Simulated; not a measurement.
Reaction (formal exchange of groups at a C–O bond): `[OH][AlH][O]CF` + `FC1CO1` → `FC[C@@H]1O[C@H]1F` + `[OH][AlH][OH]`

Gas-phase electronic energies from the program, PBE0-D4/def2-TZVP geometries. CCSD(T)/CBS adds triple-zeta CCSD(T) − MP2 to the extrapolated MP2 energy (def2 sets, frozen cores). This one scheme is used for every species. Functionals use def2-TZVPP. B3LYP here is the variant with VWN-RPA as its local correlation; programs differ in this. Each species was taken in one conformer, which may not be the lowest.

`[OH][AlH][O]CF`:

Cartesian coordinates in Å:
```
O 0.379 1.114 -1.881
Al 1.091 0.892 -0.368
O 0.418 -0.106 0.835
C -0.684 -0.884 0.938
F -1.437 -0.838 -0.235
H -0.441 0.675 -2.107
H 2.431 1.613 -0.008
H -1.343 -0.530 1.739
H -0.414 -1.935 1.088
```

`FC1CO1`:

Cartesian coordinates in Å:
```
F -0.587 1.585 -0.517
C 0.047 0.393 -0.565
C 0.070 -0.437 0.623
O -0.768 -0.713 -0.514
H 0.828 0.404 -1.320
H 0.874 -1.147 0.791
H -0.463 -0.084 1.501
```

`FC[C@@H]1O[C@H]1F`:

```xyz
10

F     1.655   -1.152    0.869
C     0.573   -1.135    0.015
C    -0.337   -0.008    0.393
O    -1.348    0.305   -0.581
C    -0.367    1.245   -0.339
F    -0.782    2.363    0.287
H     0.932   -1.016   -1.011
H     0.052   -2.094    0.101
H    -0.687    0.009    1.423
H     0.308    1.484   -1.158
```

`[OH][AlH][OH]`:

Z-matrix (Å, degrees):
```
Al
O 1 1.692
O 1 1.692 2 124.1
H 1 1.565 2 117.9 3 -180.0
H 2 0.954 1 126.5 3 0.0
H 3 0.954 1 126.6 2 0.0
```

**Question.** Is it downhill or uphill in electronic energy at CCSD(T)/CBS, and by how much? (Best estimate.)

**Answer.** Computed: Downhill: ΔE = -21.4 kJ/mol.

**Question.** What do these levels give: r2SCAN-D4, B3LYP-D4, ωB97M-V, B2PLYP, PBE, B3LYP, HF/def2-TZVPP, MP2/def2-TZVPP, CCSD/def2-TZVPP, CCSD(T)/def2-TZVPP, MP2/def2-QZVPP, MP2/CBS(def2)? (Best estimate.)

**Answer.** The calculation gave: r2SCAN-D4 -13.2, B3LYP-D4 -11.9, ωB97M-V -15.6, B2PLYP -15.1, PBE -14.5, B3LYP -12.1, HF/def2-TZVPP -8.3, MP2/def2-TZVPP -21.9, CCSD/def2-TZVPP -17.5, CCSD(T)/def2-TZVPP -18.0, MP2/def2-QZVPP -24.0, MP2/CBS(def2) -25.4 kJ/mol.

Largest T1 diagnostic among the species: 0.013.

In def2-TZVPP, CCSD(T) changes the Hartree–Fock value by −9.7 kJ/mol (the triples alone add −0.4 kJ/mol) and MP2 changes it by −13.7 kJ/mol.

Wall times of runs on species here (6 to 10 atoms): PBE0-D4/def2-TZVPP single point (4 runs), 0.45 to 3.3 s each on 2 to 4 threads; r2SCAN-D4/def2-TZVPP single point (4 runs), 0.75 to 6 s each on 2 to 4 threads; wB97M-V/def2-TZVPP single point (4 runs), 1.4 to 13 s each on 2 to 4 threads; PBE0-D4/def2-TZVP relaxation (4 runs), 2.6 to 45 s each on 2 to 4 threads; CCSD(T)/def2-QZVPP single point, 23 s on 4 threads; PBE0-D4/def2-TZVP vibrational analysis (3 runs), 11 s to 2.4 min each on 2 to 4 threads. They ran on various Arm Neoverse and Intel Xeon processors (where recorded). Some hosts were shared, so the times are rough. The program was a development build.
